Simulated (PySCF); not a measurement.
Isomers of C6H8OSSi, from PBE0-D3(BJ)/def2-SVP geometry optimisation, gas phase in PySCF 2.14.0. One conformer each, no zero-point energy, no frequencies.

**Question.** Which isomer lies lowest at this level?
A. `[SiH3:1][O:2]/[CH:3]=[CH:4]\[c:5]1[cH:6][cH:7][cH:8][s:9]1` with Si1–O2–C3–C4 -179°, C3–C4–C5–C6 180°: A = 3147, B = 639.1, C = 534.6 MHz, dipole 1.51 D
B. `[SiH3:1][O:2][c:3]1[cH:4][cH:5][cH:6][cH:7][c:8]1[SH:9]` with Si1–O2–C3–C4 2°, C7–C8–S9–H 180°: A = 1532, B = 989.7, C = 605.6 MHz, dipole 2.08 D
C. `[CH2:1]=[C:2]([O:3][SiH3:4])[c:5]1[cH:6][cH:7][cH:8][s:9]1` with C1–C2–O3–Si4 0°, C1–C2–C5–C6 2°: A = 2920, B = 702.7, C = 570.3 MHz, dipole 0.48 D

**Answer.** B. That is `[SiH3]Oc1ccccc1S`, 20.6 kcal/mol below the next.

```tsv
SMILES	mapped SMILES	E (Eh)	relative (kcal/mol)	relative (kJ/mol)	dipole (D)
[SiH3]Oc1ccccc1S	[SiH3:1][O:2][c:3]1[cH:4][cH:5][cH:6][cH:7][c:8]1[SH:9]	-995.34548	0.0	0.0	2.08
[SiH3]O/C=C\c1cccs1	[SiH3:1][O:2]/[CH:3]=[CH:4]\[c:5]1[cH:6][cH:7][cH:8][s:9]1	-995.31271	20.6	86.0	1.51
C=C(O[SiH3])c1cccs1	[CH2:1]=[C:2]([O:3][SiH3:4])[c:5]1[cH:6][cH:7][cH:8][s:9]1	-995.31199	21.0	87.9	0.48
```

As drawn, the lowest has an S–H bond, which the highest lacks; the highest has a C=C bond outside aromatic rings, which the lowest lacks.

Timing: 3 timed runs behind this (PBE0-D3(BJ)/def2-SVP geometry optimisation; inputs of 17 atoms) took 3.2 to 6.5 min of wall time each, on one thread of Arm Neoverse V1 or Intel Xeon at 2.5 GHz (where recorded). Some hosts were shared with other jobs.
